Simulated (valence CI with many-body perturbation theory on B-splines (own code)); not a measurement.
**Level structure of Ac XL**

Level of theory: valence CI with perturbative core correlation (CI+MBPT): four valence electrons over a frozen Dirac-Fock core [Kr] 4d10, radial functions for each j: 8 s, 8 p, 9 d, 9 f, 6 g, 3 h, 2 i, with the one-electron correlation potential Σ1, the two-electron term Σ2, the three-electron term Σ3, Breit, model QED; selected CI, second order for the rest, scaled by the run's own slope (own B-spline code, finite nucleus).

No measured spectrum was set against this ion. As an estimate, large intervals hold to a few tenths of a per cent, small ones and those within an open d or f shell to about a per cent. Core correlation moves these levels by up to 7600 cm⁻¹, and in measured spectra 5 to 20 % of such shifts remained as error; rates that hang on mixing are uncertain with them. Only levels of the ground parity were solved; by the run's estimate the other parity begins above the list, which can be wrong where configurations are misplaced.

Levels 1 to 45 of 65, with energies above the lowest level, (4f5/2^4) J=4. "Leading %" is the weight of the configuration and term that name the level; weights of strongly mixed levels are sums over their largest components and can fall short. In the jj column 3d3/2^4 stands for four electrons in 3d with j = 3/2. Lifetimes count E1, E2, E3, M1 and M2 decay at the calculated energies, and are blank where another channel may lead or the interval is too uncertain; long ones can be off by a factor of two.

```tsv
No.	Configuration	Term	J	E (cm⁻¹)	Leading %	Lifetime	g	Leading jj
1	4f⁴	⁵I	4	0.0	52		0.726	4f5/2^4 (87 %)
2	4f⁴	³F	2	43918	34	29.8 s	0.870	4f5/2^4 (96 %)
3	4f⁴	⁵I	5	67439	77	76.8 μs	0.928	4f5/2^3 4f7/2 (92 %)
4	4f⁴	⁵I	4	96421	28	77.1 μs	0.972	4f5/2^3 4f7/2 (84 %)
5	4f⁴	⁵I	6	99454	49	861 μs	0.991	4f5/2^3 4f7/2 (78 %)
6	4f⁴	⁵F	1	102530	65	204 μs	0.214	4f5/2^3 4f7/2 (97 %)
7	4f⁴	³K	7	110740	37	31.0 ms	1.009	4f5/2^3 4f7/2 (87 %)
8	4f⁴	³G	3	114250	39	194 μs	1.001	4f5/2^3 4f7/2 (96 %)
9	4f⁴	⁵G	2	117110	44	182 μs	0.740	4f5/2^3 4f7/2 (96 %)
10	4f⁴	³M	8	117860	26	239 ms	1.022	4f5/2^3 4f7/2 (92 %)
11	4f⁴	⁵G	3	121840	44	71.6 μs	1.030	4f5/2^3 4f7/2 (97 %)
12	4f⁴	³P	0	126840	54	223 ms		4f5/2^4 (92 %)
13	4f⁴	³P	2	128000	30	393 μs	1.401	4f5/2^3 4f7/2 (89 %)
14	4f⁴	³G	5	143860	28	284 μs	1.092	4f5/2^3 4f7/2 (85 %)
15	4f⁴	³K	6	163150	45	35.9 μs	0.969	4f5/2^2 4f7/2^2 (84 %)
16	4f⁴	⁵F	4	164270	36	230 μs	1.180	4f5/2^3 4f7/2 (66 %)
17	4f⁴	⁵I	7	177770	53	65.6 μs	1.041	4f5/2^2 4f7/2^2 (79 %)
18	4f⁴	⁵D	1	186250	70	130 μs	1.491	4f5/2^3 4f7/2 (94 %)
19	4f⁴	³M	8	188000	40	83.0 μs	1.070	4f5/2^2 4f7/2^2 (83 %)
20	4f⁴	⁵G	4	190760	30	145 μs	1.118	4f5/2^3 4f7/2 (67 %)
21	4f⁴	³H	4	195730	32	31.4 μs	1.008	4f5/2^2 4f7/2^2 (87 %)
22	4f⁴	⁵F	2	199240	39	48.8 μs	1.147	4f5/2^2 4f7/2^2 (85 %)
23	4f⁴	⁵G	5	200450	35	73.3 μs	1.141	4f5/2^2 4f7/2^2 (62 %)
24	4f⁴	³G	3	202190	43	45.1 μs	0.948	4f5/2^2 4f7/2^2 (94 %)
25	4f⁴	³H	6	203380	36	479 μs	1.116	4f5/2^3 4f7/2 (74 %)
26	4f⁴	⁵F	5	204520	34	78.8 μs	1.111	4f5/2^2 4f7/2^2 (67 %)
27	4f⁴	³F	2	204990	28	58.0 μs	1.167	4f5/2^2 4f7/2^2 (80 %)
28	4f⁴	⁵D	3	210160	32	187 μs	1.222	4f5/2^2 4f7/2^2 (57 %)
29	4f⁴	³P	1	210610	63	58.5 μs	1.023	4f5/2^2 4f7/2^2 (95 %)
30	4f⁴	³M	9	217950	70	91.5 μs	1.036	4f5/2^2 4f7/2^2 (99 %)
31	4f⁴	³L	8	219120	64	162 μs	1.009	4f5/2^2 4f7/2^2 (96 %)
32	4f⁴	³F	4	223190	48	71.6 μs	1.179	4f5/2^2 4f7/2^2 (89 %)
33	4f⁴	⁵D	2	223770	37	61.4 μs	1.193	4f5/2^2 4f7/2^2 (64 %)
34	4f⁴	³P	0	224710	92	180 μs		4f5/2^2 4f7/2^2 (97 %)
35	4f⁴	³H	5	225430	48	84.9 μs	1.063	4f5/2^2 4f7/2^2 (80 %)
36	4f⁴	³F	2	230170	38	43.8 μs	0.844	4f5/2^2 4f7/2^2 (86 %)
37	4f⁴	³I	6	230360	58	114 μs	1.045	4f5/2^2 4f7/2^2 (93 %)
38	4f⁴	³I	7	239740	48	112 μs	1.056	4f5/2^2 4f7/2^2 (92 %)
39	4f⁴	³F	3	245240	37	131 μs	1.125	4f5/2^2 4f7/2^2 (68 %)
40	4f⁴	³H	6	246830	43	95.9 μs	1.059	4f5/2^2 4f7/2^2 (71 %)
41	4f⁴	³M	10	252410	60	2.41 ms	1.054	4f5/2^2 4f7/2^2 (90 %)
42	4f⁴	³H	4	254250	32	50.3 μs	1.003	4f5/2^2 4f7/2^2 (59 %)
43	4f⁴	³H	4	260030	41	75.1 μs	1.074	4f5/2^2 4f7/2^2 (89 %)
44	4f⁴	³K	6	261630	40	97.5 μs	1.080	4f5/2^2 4f7/2^2 (78 %)
45	4f⁴	³K	7	264140	58	25.6 μs	1.032	4f5/2 4f7/2^3 (88 %)
```

Where two levels of one J and parity lie close, their mixing, g and order are uncertain.

The ionisation energy to 4f³ ⁴I°9/2 of the next ion comes out as 1740.9 eV (NIST: 1750 ± 90 eV (theoretical)). All 65 levels together are meant to be complete up to 318770 cm⁻¹.

The run behind this took 3.7 min (wall time) on one thread of Intel Xeon at 2.3 GHz. The host was shared with other jobs.
